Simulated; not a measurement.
A set of 12 reactions (ligand exchange), with CCSD(T)/CBS values in kJ/mol:

```json
{"reaction": "`[CH3][Zn][Te][GeH2][F]` + `[NH2][GeH3]` → `[F][GeH2][NH][GeH3]` + `[CH3][Zn][TeH]`", "ΔE": "53.0"}
{"reaction": "`B[SiH2]C(F)Cl` + `C[SiH](O)F` → `BO[SiH](C)F` + `FC([SiH3])Cl`", "ΔE": "-157.8"}
{"reaction": "`[CH3][Ti]([OH])([Cl])[Cl]` + CH₃SH → `C[S][Ti]([OH])([Cl])[Cl]` + CH₄", "ΔE": "-128.5"}
{"reaction": "`CO[Si](F)(F)F` + `F[Si](F)(F)S` → `F[Si](F)(F)S[Si](F)(F)F` + CH₃OH", "ΔE": "66.0"}
{"reaction": "`NC[SiH2]BF` + `BO` → `BOBF` + `NC[SiH3]`", "ΔE": "-153.6"}
{"reaction": "`F[SiH2]P` + `N=C=O` → `O=C=NP` + `F[SiH3]`", "ΔE": "31.9"}
{"reaction": "`BOB[SiH3]` + `[SiH3]C1=CN1` → `[SiH3]C1=CN1[SiH3]` + `BOB`", "ΔE": "-50.0"}
{"reaction": "`[SiH3]C(Cl)Br` + `O[Si](O)(F)Cl` → `O[Si](F)(Cl)O[SiH3]` + `ClCBr`", "ΔE": "-108.2"}
{"reaction": "`[AlH2][CH]([AlH2])[GeH3]` + `[NH2][AlH2]` → `[AlH2][NH][AlH2]` + `[AlH2][CH2][GeH3]`", "ΔE": "-62.7"}
{"reaction": "`O[Si@@H](Cl)N[Si@@H](O)Cl` + CH₃OH → `CO[SiH](O)Cl` + `N[SiH](O)Cl`", "ΔE": "-37.8"}
{"reaction": "`BBCOC` + `BN` → `BNB` + `BCOC`", "ΔE": "-110.9"}
{"reaction": "`BCBS` + NH₃ → `NBS` + `BC`", "ΔE": "-91.9"}
```

Gas-phase electronic energies from the program, PBE0-D4/def2-TZVP geometries. CCSD(T)/CBS is the MP2 limit (def2-TZVPP, def2-QZVPP) plus CCSD(T) − MP2 in def2-TZVPP, frozen cores. This one scheme is used for every species. DFT in def2-TZVPP. B3LYP here is the variant with VWN-RPA as its local correlation; programs differ in this. Elements past krypton have def2 core potentials. For Br, Ge, Te, Ti outer-core shells are correlated without core-valence functions, which leaves a few kJ/mol of doubt a bond. Scalar relativity is left out up to krypton. Each species was taken in one conformer, which may not be the lowest.

**Question.** Give the mean, mean absolute and largest difference (level minus CCSD(T)/CBS, kJ/mol) for: PBE-D4, r2SCAN-D4, PBE0-D4, B3LYP-D4, ωB97X-V, B2PLYP, PBE, PBE0, B3LYP, HF/def2-TZVPP, MP2/def2-TZVPP, CCSD(T)/def2-TZVPP, HF/CBS(def2), MP2/CBS(def2). (An estimate is asked.)

**Answer.** The program gave:
| level | mean | mean absolute | largest |
| --- | --- | --- | --- |
| PBE-D4 | 5.5 | 10.7 | -18.6 |
| r2SCAN-D4 | 0.8 | 4.3 | 11.4 |
| PBE0-D4 | 3.9 | 6.7 | -12.0 |
| B3LYP-D4 | -2.9 | 3.9 | -6.8 |
| ωB97X-V | 0.4 | 3.5 | 9.9 |
| B2PLYP | -5.0 | 5.9 | -10.9 |
| PBE | 5.5 | 9.2 | 18.6 |
| PBE0 | 3.8 | 5.8 | 14.3 |
| B3LYP | -3.0 | 6.2 | -11.6 |
| HF/def2-TZVPP | -9.2 | 18.4 | 30.7 |
| MP2/def2-TZVPP | -5.1 | 5.2 | -17.0 |
| CCSD(T)/def2-TZVPP | -1.0 | 2.1 | -7.0 |
| HF/CBS(def2) | -10.1 | 19.5 | -32.8 |
| MP2/CBS(def2) | -4.1 | 5.0 | -14.8 |

The largest T1 diagnostic in the set is 0.025, for `C[S][Ti]([OH])([Cl])[Cl]` (customary mark 0.02).

CCSD(T)/CBS is a level of theory with its own doubt, and the functionals carry their triple-zeta basis error, so these figures describe this set and don't rank the functionals.

Wall times of runs on species here (4 to 13 atoms): PBE-D4/def2-TZVPP single point (47 runs), 0.3 to 10 s each on 2 to 4 threads, plus one NVIDIA H100 GPU for 5 of the runs; r2SCAN-D4/def2-TZVPP single point (47 runs), 0.6 to 15 s each on 2 to 4 threads, plus one NVIDIA H100 GPU for 5 of the runs; CCSD(T)/def2-QZVPP single point (12 runs), 4.8 to 87 s each on 2 to 4 threads, plus one NVIDIA H100 GPU for 2 of the runs; PBE0-D4/def2-TZVP vibrational analysis (36 runs), 1.7 s to 5.5 min each on 2 to 4 threads, plus one NVIDIA H100 GPU for 3 of the runs. They ran on various AMD EPYC, Arm Neoverse and Intel Xeon processors (where recorded). Some hosts and some GPUs were shared, so the times are rough. The program was a development build.
